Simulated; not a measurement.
Input (B3LYP-D3(BJ)/def2-TZVP):

Input:
```yaml
crystal:
  periodic: [false, false, false]
  atoms:
    - {symbol: In, position_ang: [-0.01043655, -0.00615772, -0.00910455]}
    - {symbol: F, position_ang: [-1.68713830, -1.02730803, 0.05021013]}
    - {symbol: F, position_ang: [0.00905245, 1.81000910, -0.75828842]}
    - {symbol: F, position_ang: [1.64524248, -0.80492681, 0.68177425]}
basis:
  gaussian:
    orbitals: def2-TZVP
hamiltonian:
  xc: b3lyp
  dispersion: d3bj
relax: {f_tol: 0.002, max_steps: 150}
```

End of the output:

```
the calculation of the forces begins
reference -13332.05062446 eV, -489.9438236602 hartree; 24, 24 occupied and 119, 119 virtual orbitals, 933 factors
relax step   4: F+E_penalty+E_count = -13332.12775464 eV  Δ(F+E_penalty+E_count) = -8.442e-7 eV  max|allowed force component| = 1.319e-3 eV/Å  Δτ_max = 0.0003 Å  (32 SCF iters, accepted)
integrals: 0.05 GiB planned
933 factors; their error is unknown
mean field: 0.49 GiB planned
mean field -13332.05035545 eV, -489.9438137744 hartree, gradient 1.5e-5 eV, S^2 0.000000; 1 other end points of the search recorded, 0 dependent functions left out
the calculation of the forces begins
reference -13332.05062446 eV, -489.9438236602 hartree; 24, 24 occupied and 119, 119 virtual orbitals, 933 factors
Total energy: -13332.12802365 eV, -489.9466680281 hartree
Atom 0 at    -0.011021    -0.007031    -0.008923 Å, force    -0.000759    -0.001319     0.000381 eV/Å
Atom 1 at    -1.661046    -1.010056     0.048739 Å, force    -0.000078     0.000353    -0.000163 eV/Å
Atom 2 at     0.009528     1.778829    -0.745234 Å, force     0.000352     0.000413    -0.000094 eV/Å
Atom 3 at     1.619259    -0.790125     0.670009 Å, force     0.000485     0.000553    -0.000124 eV/Å
Dipole moment:    -0.000447     0.000152    -0.000160 e Å
```
